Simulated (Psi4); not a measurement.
H2F4Ga2, singlet, at the geometry of the source list; PBE/STO-3G run with Psi4.

Psi4 was given this input:
```
memory 2 GB

molecule mol {
0 1
Ga    1.265100    0.000000    0.000000
Ga   -1.265100    0.000000   -0.000000
H    -0.000000    1.332700   -0.000000
F     2.082900   -0.000000    1.527400
F     2.082900   -0.000000   -1.527400
H    -0.000000   -1.332700   -0.000000
F    -2.082900   -0.000000    1.527400
F    -2.082900   -0.000000   -1.527400
}

set {
  basis sto-3g
  reference rks
  scf_type pk
  puream true
  d_convergence 1e-8
  dft_radial_points 99
  dft_spherical_points 590
}

energy('pbe')
print_variables()
```

The log (banner, timings and long lists left out):

```
   => Loading Basis Set <=

    Name: STO-3G
    Role: ORBITAL
    Keyword: BASIS

         ---------------------------------------------------------
                                   SCF
               by Justin Turney, Rob Parrish, Andy Simmonett
                          and Daniel G. A. Smith
                              RKS Reference
         ---------------------------------------------------------

  ==> Geometry <==

    Molecular point group: d2h
    Full point group: D2h

    Geometry (in Angstrom), charge = 0, multiplicity = 1:

       Center              X                  Y                   Z               Mass
    ------------   -----------------  -----------------  -----------------  -----------------
         GA           1.265100000000     0.000000000000     0.000000000000    68.925573500000
         GA          -1.265100000000    -0.000000000000     0.000000000000    68.925573500000
         H           -0.000000000000     1.332700000000     0.000000000000     1.007825032230
         F            2.082900000000     0.000000000000     1.527400000000    18.998403162730
         F            2.082900000000     0.000000000000    -1.527400000000    18.998403162730
         H            0.000000000000    -1.332700000000     0.000000000000     1.007825032230
         F           -2.082900000000    -0.000000000000     1.527400000000    18.998403162730
         F           -2.082900000000    -0.000000000000    -1.527400000000    18.998403162730

  Running in d2h symmetry.

  Rotational constants: A =      0.09320  B =      0.03043  C =      0.02317 [cm^-1]
  Rotational constants: A =   2794.16641  B =    912.39475  C =    694.57090 [MHz]
  Nuclear repulsion =  816.584067234365648

  Charge       = 0
  Multiplicity = 1
  Electrons    = 100
  Nalpha       = 50
  Nbeta        = 50

  ==> Algorithm <==

  SCF Algorithm Type is PK.
  DIIS enabled.
  MOM disabled.
  Fractional occupation disabled.
  Guess Type is SAD.
  Energy threshold   = 1.00e-06
  Density threshold  = 1.00e-08
  Integral threshold = 1.00e-12

  ==> Primary Basis <==

  Basis Set: STO-3G
    Blend: STO-3G
    Number of shells: 30
    Number of basis functions: 58
    Number of Cartesian functions: 60
    Spherical Harmonics?: true
    Max angular momentum: 2

  ==> DFT Potential <==

   => LibXC <=

    Version 7.1.2
    S. Lehtola, C. Steigemann, M. J. T. Oliveira, and M. A. L. Marques,  SoftwareX 7, 1–5 (2018) (10.1016/j.softx.2017.11.002)

   => Composite Functional: PBE <=

    PBE GGA Exchange-Correlation Functional

    J.P. Perdew et. al., Phys. Rev. Lett., 77(18), 3865-3868, 1996

    Deriv               =              1
    GGA                 =           TRUE
    Meta                =          FALSE

    Exchange Hybrid     =          FALSE
    MP2 Hybrid          =          FALSE

   => Exchange Functionals <=

    1.0000     XC_GGA_X_PBE

   => Correlation Functionals <=

    1.0000     XC_GGA_C_PBE

   => LibXC Density Thresholds  <==

    XC_GGA_C_PBE:  1.00E-12
    XC_GGA_X_PBE:  1.00E-15

   => Molecular Quadrature <=

    Radial Scheme          =       TREUTLER
    Pruning Scheme         =           NONE
    Nuclear Scheme         =       TREUTLER

    Blocking Scheme        =         OCTREE
    BS radius alpha        =              1
    Pruning alpha          =              1
    Radial Points          =             99
    Spherical Points       =            590
    Total Points           =         436072
    Total Blocks           =           3205
    Max Points             =            256
    Max Functions          =             49
    Weights Tolerance      =       1.00E-15

  ==> Integral Setup <==

  Using in-core PK algorithm.
   Calculation information:
      Number of atoms:                   8
      Number of AO shells:              30
      Number of primitives:             90
      Number of atomic orbitals:        60
      Number of basis functions:        58

      Integral cutoff                 1.00e-12
[...]
   @RKS iter   7: -4197.62173656790219   -2.56581e-01   3.07158e-02 DIIS/ADIIS
   @RKS iter   8: -4197.41798179534271    2.03755e-01   3.70870e-02 DIIS/ADIIS
   @RKS iter   9: -4197.88940818665014   -4.71426e-01   2.25551e-02 DIIS/ADIIS
   @RKS iter  10: -4197.86431113091203    2.50971e-02   2.29424e-02 DIIS/ADIIS
   @RKS iter  11: -4197.86413493609234    1.76195e-04   2.30599e-02 DIIS/ADIIS
    Occupation by irrep:
             Ag   B1g   B2g   B3g    Au   B1u   B2u   B3u
    DOCC [    12,    5,    6,    2,    2,    7,    5,   11 ]
    NA   [    12,    5,    6,    2,    2,    7,    5,   11 ]
    NB   [    12,    5,    6,    2,    2,    7,    5,   11 ]

   @RKS iter  12: -4197.88018727818599   -1.60523e-02   2.22683e-02 DIIS/ADIIS
    Occupation by irrep:
             Ag   B1g   B2g   B3g    Au   B1u   B2u   B3u
    DOCC [    12,    4,    7,    2,    2,    7,    5,   11 ]
    NA   [    12,    4,    7,    2,    2,    7,    5,   11 ]
    NB   [    12,    4,    7,    2,    2,    7,    5,   11 ]

   @RKS iter  13: -4195.42901204410373    2.45118e+00   8.99995e-02 DIIS/ADIIS
   @RKS iter  14: -4198.05934075038112   -2.63033e+00   1.92314e-02 DIIS/ADIIS
   @RKS iter  15: -4198.19677420120570   -1.37433e-01   2.50708e-03 DIIS/ADIIS
   @RKS iter  16: -4198.20024300936893   -3.46881e-03   3.57244e-04 DIIS/ADIIS
   @RKS iter  17: -4198.20029906905529   -5.60597e-05   8.00949e-05 DIIS
   @RKS iter  18: -4198.20030189436329   -2.82531e-06   2.91813e-05 DIIS
   @RKS iter  19: -4198.20030223064896   -3.36286e-07   7.48534e-06 DIIS
   @RKS iter  20: -4198.20030225436676   -2.37178e-08   2.07761e-07 DIIS
   @RKS iter  21: -4198.20030225438495   -1.81899e-11   2.92753e-08 DIIS
   @RKS iter  22: -4198.20030225438768   -2.72848e-12   6.85845e-10 DIIS
  Energy and wave function converged.

  ==> Post-Iterations <==

   Electrons on quadrature grid:
      Ntotal   =   99.9999944527 ; deviation = -5.547e-06

    Orbital Energies [Eh]
    ---------------------

    Doubly Occupied:

[...]
    Virtual:

[...]
    Final Occupation by Irrep:
             Ag   B1g   B2g   B3g    Au   B1u   B2u   B3u
    DOCC [    12,    4,    7,    2,    2,    7,    5,   11 ]
    NA   [    12,    4,    7,    2,    2,    7,    5,   11 ]
    NB   [    12,    4,    7,    2,    2,    7,    5,   11 ]

  @RKS Final Energy: -4198.20030225438768

   => Energetics <=

    Nuclear Repulsion Energy =            816.5840672343656479
    One-Electron Energy =               -7504.3492669437300719
    Two-Electron Energy =                2681.9971903636533170
    DFT Exchange-Correlation Energy =    -192.4322929086769420
    Empirical Dispersion Energy =           0.0000000000000000
    VV10 Nonlocal Energy =                  0.0000000000000000
    Total Energy =                      -4198.2003022543876796

Computation Completed

Properties will be evaluated at   0.000000,   0.000000,   0.000000 [a0]

Properties computed using the SCF density matrix

 Multipole Moments:

 ------------------------------------------------------------------------------------
     Multipole            Electronic (a.u.)      Nuclear  (a.u.)        Total (a.u.)
 ------------------------------------------------------------------------------------

 L = 1.  Multiply by 2.5417464519 to convert [e a0] to [Debye]
 Dipole X            :          0.0000000            0.0000000            0.0000000
 Dipole Y            :          0.0000000           -0.0000000           -0.0000000
 Dipole Z            :          0.0000000            0.0000000            0.0000000
 Magnitude           :                                                    0.0000000

 ------------------------------------------------------------------------------------

  Variable Map:
  ----------------------------------------------------------------------------
[...]
  Array Variable Map:
  ----------------------------------------------------------------------------
[...]
[...]
```
